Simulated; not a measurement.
The gradient vanishes at this geometry of FHOSi2.

```xyz
5

Si     2.1749    -0.9078    -1.0106
F      0.4244     1.4134     0.7306
O     -1.1506    -0.5216    -0.0491
Si     0.3812     0.0269    -0.0691
H     -1.8298    -0.0110     0.3981
```
Charge 0, spin multiplicity 1.

Task: A frequency calculation with PBE0/def2-TZVP, restricted as run follows. What does it show?

Result: First-order saddle, 98i cm⁻¹. Vibrational wavenumbers (cm⁻¹): 98i, 121, 211, 268, 475, 740, 899, 961, 3897. The lowest imaginary mode moves mainly H5. Stepping along it and relaxing lowers the energy by 0.03 kcal/mol: the bonds are kept (that point against this one: another conformation, H–O–Si–Si torsions 151° against 180°), and the point group is then C1 (minimum). Another start of this set ends 39.3 kcal/mol lower than the final point (bonds 1 F–Si, 1 H–Si, 2 O–Si; C1).
